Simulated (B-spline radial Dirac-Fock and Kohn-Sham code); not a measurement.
Bk⁷⁰⁺: scattering cross sections and density moments

System: the Bk⁷⁰⁺ ion, configuration [Ar] 3d9.

Input file task.json (cfg lists n, l and occupation; rrms is the nuclear radius in fm):

```json
{"items": [{
  "Z": 97,
  "q": 70,
  "cfg": [[1, 0, 2], [2, 0, 2], [2, 1, 6], [3, 0, 2], [3, 1, 6], [3, 2, 9]],
  "A": 247,
  "rrms": 5.8153,
  "do": ["scatter"],
  "s": [0.0, 0.07, 0.08, 0.1, 0.13, 0.16, 0.21, 0.26, 0.33, 0.41, 0.51, 0.65, 0.81, 1.02, 1.28, 1.6, 2.01, 2.53, 3.17, 3.99, 5.0, 6.28, 7.89],
  "pz": [0, 0.1, 0.14, 0.2, 0.29, 0.41, 0.59, 0.84, 1.2, 1.7, 2.4, 3.5, 5.0, 7.1, 10.0, 14.0, 21.0, 29.0, 42.0, 60.0, 85.0],
  "hv_scatter": [1000, 2000, 5000, 8047.8, 20000, 30000, 100000, 1000000]
}]}
```

Run with: `python xray_run.py task.json out`

The computed values come from a radial atomic solver: relativistic Hartree-Fock (Dirac-Fock) wave functions, averaged over the configuration.

- Sum of ⟨r⟩: 2.619 bohr
- Sum of ⟨r²⟩: 0.3554 bohr²
- Sum of ⟨1/r⟩: 683.62 per bohr
- Langevin diamagnetic susceptibility: -0.281 × 10⁻⁶ cm³/mol
- Lamb shielding (α²/3)Σ⟨1/r⟩: 12130 ppm

Coherent scattering is the Thomson cross section weighted by f₀², without anomalous dispersion; incoherent scattering is Klein-Nishina weighted by S. The Lamb formula is the non-relativistic shielding expression. Electron correlation is left out. A dash stands where the photon energy is too low for the impulse approximation behind that column.

```tsv
hν (keV)	coherent (b)	incoherent (b)	incoherent per electron (b)
1	484.7	–	–
2	483.7	–	–
5	477.4	–	–
8.0478	465.8	–	–
20	384.3	–	–
30	301.6	–	–
100	69.09	7.540	0.279
1000	1.246	5.480	0.203
```

Incoherent scattering overtakes coherent scattering between 100 and 1000 keV.
